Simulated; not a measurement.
The numbers below are computed, except where a source is named.
Species: Ho5+. Configuration: [Kr] 4d10 4f9 5s2 5p5. Level of theory: Dirac Kohn-Sham, BLYP, spin-unpolarised, spherical densities, finite nucleus; open shells fill j = l - 1/2 first; Fermi nuclear charge, rms radius 5.2022 fm (a radial shooting solver on a logarithmic mesh with Libxc functionals).

Normalised radial functions P(r) = r R(r) (large component), r in bohr:

r	4d3/2	5s1/2	4f5/2
0.0009887	0.0000	0.0503	0.0000
0.001487	0.0001	0.0691	0.0000
0.002254	0.0002	0.0937	0.0000
0.003417	0.0005	0.1229	0.0000
0.005179	0.0013	0.1529	0.0000
0.007788	0.0036	0.1735	0.0000
0.01181	0.0105	0.1667	0.0001
0.0179	0.0295	0.1048	0.0004
0.02713	0.0790	-0.0311	0.0017
0.0408	0.1911	-0.2023	0.0070
0.06185	0.4102	-0.2736	0.0263
0.09375	0.7054	-0.0558	0.0880
0.1421	0.8266	0.3340	0.2482
0.2137	0.3503	0.2817	0.5533
0.324	-0.7364	-0.3837	0.9511
0.4911	-1.4459	-0.4669	1.1767
0.7444	-1.0746	0.5273	1.0227
1.119	-0.3806	1.0865	0.6392
1.697	-0.0542	0.6223	0.2671
2.572	-0.0022	0.1232	0.0626
3.9	0.0000	0.0062	0.0058

4d3/2: eigenvalue -234.41 eV, 1 radial node at r = 0.248 bohr, <r> = 0.586 bohr, 90 % of the charge inside 0.879 bohr. 5s1/2: eigenvalue -112.71 eV, 4 radial nodes at r = 0.0251, 0.0995, 0.260, 0.612 bohr, <r> = 1.21 bohr, 90 % of the charge inside 1.73 bohr. 4f5/2: eigenvalue -72.605 eV, 0 radial nodes, <r> = 0.731 bohr, 90 % of the charge inside 1.22 bohr.

Timing: the calculation behind this took 0.2 s (wall time) on one thread (processor not recorded).
